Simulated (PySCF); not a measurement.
**Spectroscopy problems**

PySCF calculation with structure optimised with GFN2-xTB and GIAO PBE0/pcSseg-1 shieldings; fast rotation and ring inversion assumed for equivalent nuclei, a single conformation, relativity neglected, no solvent model.

δ = σ(ref) − σ, references computed at the same level: ¹H (σref 31.72) and ¹³C (σref 186.93) vs TMS. Splittings of carbon signals by F and P are missing where no couplings were computed. Where no couplings were computed, multiplicities follow the n + 1 count of equivalent neighbours, and m marks all less simple cases (inequivalent or close neighbours, rings, F or P nearby). Shifts are as computed. Against solution values, carbons near 30 ppm lie about +3 ppm off and those near 130 ppm about +5 ppm. Of 1211 compounds with measured shifts, 218 miss one by over three times the rms of a fit or turn the order of signals round; such compounds aren't used in these exercises.

Problem. C5H14OSi2. ¹H NMR (600 MHz, computed): δ 6.23 (m, 1H), 5.43 (m, 1H), 5.31 (m, 1H), 5.10 (s, 3H), 1.73 (d, 2H), 0.10 (s, 6H). ¹³C{¹H} NMR (computed): δ 143.8, 121.2, 31.4, 1.3. Give a structure.

Solution. SMILES C=CC[Si](C)(C)O[SiH3]. The formula gives 1 degree of unsaturation (no ring in the answer). 4 carbon signals for 5 carbons: some carbons are equivalent by symmetry or fast rotation. Carbon types of the structure: 1 × CH, 2 × CH2, 2 × CH3, leaving 3 H on heteroatoms. δC 143.8: alkene CH; the olefinic region. δC 121.2: terminal =CH2 carbon; as expected for a trigonal carbon in a double bond. δH 1.73: hydrogen on an allylic sp3 CH2 bonded to Si; allylic position. δH 0.10: hydrogen on a methyl carbon bonded to Si; an electropositive neighbour shields it, as in TMS itself.

This is the structure that produced the data.

Problem. C7H11FO. ¹H NMR (600 MHz, computed): δ 7.03 (m, 1H), 2.89 (sept, 1H), 2.46 (d, 3H), 1.10 (d, 6H). ¹³C{¹H} NMR (computed): δ 165.6 (C), 159.4 (CH), 141.6 (C), 34.0 (CH), 24.3 (CH3), 21.1 (CH3). Give a structure.

Solution. SMILES C/C=C(\C(=O)F)C(C)C. Rings plus π bonds: 2 (no ring in the answer). 6 carbon signals for 7 carbons: some carbons are equivalent by symmetry or fast rotation. Carbon types of the structure: 2 × C, 2 × CH, 3 × CH3, which accounts for all hydrogens. δC 165.6: carbonyl carbon. δC 159.4: β carbon of a C=C–C=O unit; conjugation with the carbonyl draws π density from the β position. δC 141.6: α carbon of a C=C–C=O unit; an sp2 carbon of a C=C bond. δH 7.03: hydrogen on a β carbon of a C=C–C=O unit; a vinylic proton, deshielded by the sp2 carbon and the C=C anisotropy.

The shifts were computed for this structure.

Run times: of two timed runs behind this (PBE0/pcSseg-1 NMR shielding; inputs of 20 to 22 atoms), the shorter took 37 s of wall time and the longer 83 s, on one thread of Arm Neoverse N1 or Arm Neoverse V1. The hosts were shared with other jobs.
